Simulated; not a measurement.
Values are calculated unless marked as measured or tabulated.
W4+, 70 electrons, occupied as [Xe] 4f14 5d1 5f1 (not the ground configuration).

Level of theory: scalar-relativistic Kohn-Sham, BLYP, spin-polarised, spherical densities, finite nucleus; open shells are filled with parallel spins first (spin-orbit coupling, left out, can overturn this in heavy ions); Fermi nuclear charge, rms radius 5.3658 fm (a radial shooting solver on a logarithmic mesh with Libxc functionals).

Energy parts (eV):
total: -439103.53
kinetic: 483682.86
electron-nucleus: -1082064.42
Hartree: 168040.89
exchange-correlation: -8762.86

Orbitals (lengths in bohr, moments of r in powers of bohr; <r^-3> diverges for s and p1/2; r(max) is where P^2 peaks):
orbital,occ.,eigenvalue (eV),<r>,<r^-3>,r(max)
1s down,1,-69527.47,0.01835,-,0.01146
1s up,1,-69527.46,0.01835,-,0.01146
2s up,1,-12042.75,0.07757,-,0.06568
2s down,1,-12042.68,0.07757,-,0.06568
2p up,3,-10541.28,0.06943,19750,0.05388
2p down,3,-10541.23,0.06943,19750,0.05388
3s up,1,-2811.520,0.2011,-,0.1853
3s down,1,-2811.488,0.2011,-,0.1853
3p up,3,-2366.700,0.2013,4405,0.1834
3p down,3,-2366.665,0.2013,4405,0.1834
3d up,5,-1854.290,0.1824,566.1,0.1493
3d down,5,-1854.238,0.1824,566.1,0.1493
4s up,1,-619.1810,0.4496,-,0.4206
4s down,1,-619.1044,0.4496,-,0.4206
4p up,3,-473.2274,0.4780,1024,0.4411
4p down,3,-473.1562,0.4780,1024,0.4411
4d up,5,-288.0531,0.5114,112.5,0.4521
4d down,5,-287.9726,0.5113,112.5,0.4521
5s up,1,-128.0683,1.055,-,0.9593
5s down,1,-127.4429,1.052,-,0.9577
5p up,3,-91.2915,1.213,156.6,1.081
5p down,3,-90.4654,1.210,158.2,1.079
4f up,7,-82.7661,0.6037,19.17,0.4284
4f down,7,-82.6086,0.6022,19.22,0.4283
5d up,1,-48.3568,1.622,10.57,1.378
5d down,0,-47.3238,1.622,10.65,1.373
6s up,0,-41.6903,2.397,-,2.235
6s down,0,-40.8116,2.396,-,2.242
6p up,0,-32.5010,2.809,30.80,2.631
5f up,1,-19.8962,3.151,0.5605,2.759

The highest occupied level is 5f up at -19.896 eV. The configuration is held as typed, so some empty levels lie below it. The electron density at the nucleus is 1.517e+06 e/bohr^3 (large components only). The spin density at the nucleus is -6.685 e/bohr^3 (1s -0.029, 2s -0.457, 3s -0.084, 4s 0.593, 5s -6.708). The density falls to 0.001 e/bohr^3 at r = 4.08 bohr.

Timing: the run behind this took 0.39 s of wall time on one thread (processor not recorded).
